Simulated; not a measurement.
Results of a calculation; reference values are marked as such.
Db+, configuration [Rn] 5f14 6d2 7s2 (the NIST ground configuration). Code: a radial shooting solver on a logarithmic mesh with Libxc functionals. Model: Dirac Kohn-Sham, Slater X-alpha with alpha = 0.906, spin-unpolarised, spherical densities, finite nucleus; open shells fill j = l - 1/2 first; Fermi nuclear charge, rms radius 5.96 fm (estimated from 0.836 A^(1/3) + 0.57 fm).

Normalised radial functions P(r) = r R(r) (large component), r in bohr:

r           6s1/2    6p1/2    5f5/2
0.002269   0.1567   0.0527   0.0000
0.003638   0.1684   0.0791   0.0000
0.005786   0.1478   0.1178   0.0001
0.009276   0.0686   0.1696   0.0003
0.01487   -0.0782   0.2166   0.0017
0.02365   -0.2231   0.2032   0.0078
0.03792   -0.1842   0.0414   0.0337
0.06031    0.1480  -0.2318   0.1203
0.09669    0.3149  -0.2345   0.3368
0.1538    -0.2413   0.2724   0.6120
0.2465    -0.2921   0.2415   0.4944
0.3952     0.6299  -0.5673  -0.3855
0.6286    -0.1570   0.0515  -1.1464
1.008     -1.1650   1.0754  -0.9336
1.603     -0.5824   0.6929  -0.3747
2.57      -0.0731   0.1311  -0.0737
4.087     -0.0018   0.0063  -0.0059
6.552     0.0000   0.0000  -0.0001

6s1/2: eigenvalue -96.056 eV, 5 radial nodes at r = 0.0118, 0.0506, 0.131, 0.285, 0.600 bohr, <r> = 1.10 bohr, 90 % of the charge inside 1.56 bohr. 6p1/2: eigenvalue -67.240 eV, 4 radial nodes at r = 0.0409, 0.123, 0.283, 0.617 bohr, <r> = 1.20 bohr, 90 % of the charge inside 1.72 bohr. 5f5/2: eigenvalue -38.950 eV, 1 radial node at r = 0.332 bohr, <r> = 0.867 bohr, 90 % of the charge inside 1.34 bohr.

Time and hardware: the calculation behind this took 0.26 s of wall time on one thread (processor not recorded).
